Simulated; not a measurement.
`CC[Se]C` + `CBF` → `C[Se]B(C)F` + `CC`  (formal exchange of groups at the Se–C bond)

Computed with an electronic-structure code on PBE0-D4/def2-TZVP structures; ΔE is electronic, products minus reactants. CCSD(T)/CBS is the MP2 limit (def2-TZVPP, def2-QZVPP) plus CCSD(T) − MP2 in def2-TZVPP, frozen cores. This one scheme is used for every species. DFT in def2-TZVPP. For Se outer-core shells are correlated without core-valence functions, which leaves a few kJ/mol of doubt a bond. Scalar relativity is left out up to krypton. One conformer a species, not always the lowest.

CCSD(T)/CBS gives -108.8 kJ/mol.

Q: Another level gave -107.8 kJ/mol. Which?
A. HF/def2-TZVPP
B. ωB97X-V/def2-TZVPP
C. r2SCANh-D4/def2-TZVPP
D. PBE-QIDH/def2-TZVPP

A: B. ωB97X-V -107.8, r2SCANh-D4 -116.8, PBE-QIDH -112.2, HF/def2-TZVPP -102.7 kJ/mol.

Largest T1 diagnostic among the species: 0.012.

Leaving LDA and LC-ωPBE aside and taking each functional with its dispersion term where it has one, the values, not all of them listed here, spread over 10.5 kJ/mol, from B97M-V to ωB97X-V. LDA lies −5.0 kJ/mol from PBE without D4. At CCSD(T), def2-SVP lies −10.0 kJ/mol from the extrapolated value and def2-TZVPP −0.0 kJ/mol. In def2-TZVPP, CCSD(T) changes the Hartree–Fock value by −6.1 kJ/mol (the triples alone add −1.3 kJ/mol) and MP2 changes it by −6.4 kJ/mol.

CCSD(T)/CBS has its own doubt, a few kJ/mol and more with outer-core shells, so smaller differences from it don't rank the levels.

Wall-clock times of runs on species here (7 to 12 atoms): LC-wPBE/def2-TZVPP single point (2 runs), 1.9 to 2.9 s each on 2 to 4 threads; CCSD(T)/def2-QZVPP single point (2 runs), 14 s to 4.8 min each on 2 threads, plus one NVIDIA H100 GPU for one of the runs. They ran on AMD EPYC 7R13 or Arm Neoverse V1 (where recorded). Some hosts and some GPUs were shared, and the program was a development build.
